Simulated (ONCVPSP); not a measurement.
Pseudopotential generation for palladium: ONCV, LDA (Perdew-Zunger), fully relativistic.

ONCVPSP 4.0.1 was run on this input:

```
# ATOM AND REFERENCE CONFIGURATION
# atsym  z   nc   nv     iexc    psfile
  Pd 46.00    7    2        3      upf
#
#   n    l    f
    1    0    2.00
    2    0    2.00
    2    1    6.00
    3    0    2.00
    3    1    6.00
    3    2   10.00
    4    0    2.00
    4    1    6.00
    4    2   10.00
#
# PSEUDOPOTENTIAL AND OPTIMIZATION
# lmax
    2
#
#   l,   rc,      ep,       ncon, nbas, qcut
    0    1.30    0.45    4    8    5.30
    1    1.50    0.00    4    8    9.70
    2    1.35    0.00    4    7    6.70
#
# LOCAL POTENTIAL
# lloc, lpopt,  rc(5),   dvloc0
    4    5    1.05    0.00
#
# VANDERBILT-KLEINMAN-BYLANDER PROJECTORs
# l, nproj, debl
    0    2    1.80
    1    1    3.20
    2    3    1.90
#
# MODEL CORE CHARGE
# icmod, fcfact, rcfact
    2    0.65    1.00
#
# LOG DERIVATIVE ANALYSIS
# epsh1, epsh2, depsh
   -3.00    5.00    0.02
#
# OUTPUT GRID
# rlmax, drl
    6.00    0.01
#
# TEST CONFIGURATIONS
# ncnf
    4
# nvcnf
#   n    l    f
    2
    4    1    6.00
    4    2    9.00
#
    2
    4    1    6.00
    4    2    8.00
#
    2
    4    1    6.00
    4    2    7.00
#
    2
    4    1    6.00
    4    2    9.50
#
```

Command:

```bash
oncvpspr.x < Pd.dat > Pd.out
```

Resulting log (shortened: citation, most of the input echo, consistency checks and plot data are left out):

```
ONCVPSP  (Optimized Norm-Conservinng Vanderbilt PSeudopotential)
relativistic version 4.0.1

#   n    l    f        energy (Ha)
    1    0    2.00    -8.8647316D+02
    2    0    2.00    -1.2942784D+02
    2    1    6.00    -1.1427817D+02    -1.2012706D+02
    3    0    2.00    -2.3317721D+01
    3    1    6.00    -1.8623104D+01    -1.9642807D+01
    3    2   10.00    -1.1886728D+01    -1.2090264D+01
    4    0    2.00    -3.1380883D+00
    4    1    6.00    -1.8353013D+00    -2.0005429D+00
    4    2   10.00    -1.5228231D-01    -1.6840961D-01

Reference configufation results
  iterations    33
  all-electron total energy (Ha)   -5.04217862D+03

Begin loop to  construct optimized pseudo wave functions
and semi-local pseudopoentials for all angular momenta

   Wellstate for l =  0  n =  6 kap= -1
     eigenvalue =   0.4500
     asymptotic potential =   0.9500
     half-point radius =  6.1096

   Wellstate for l =  0  n =  7 kap= -1
     eigenvalue =   2.2500
     asymptotic potential =   2.7500
     half-point radius =  4.1131

Calculating optimized projector #   1

 for l=   0

    Fraction of norm inside rc  0.024425
    Optimizing pswf for qcut=   5.30 a_B^-1,  ecut=  14.05 Ha
    Residual kinetic energy error=  8.03D-02 Ha
 ERROR pspot:  first pseudo wave function has node,          program will stop
 ERROR pspot: try changing psp parameters for this l
```

The run stopped because the optimised pseudo-wave of the first projector has a node, so the radial equation cannot be inverted for a potential.

The run took about 0.43 s on one core of a shared server CPU.
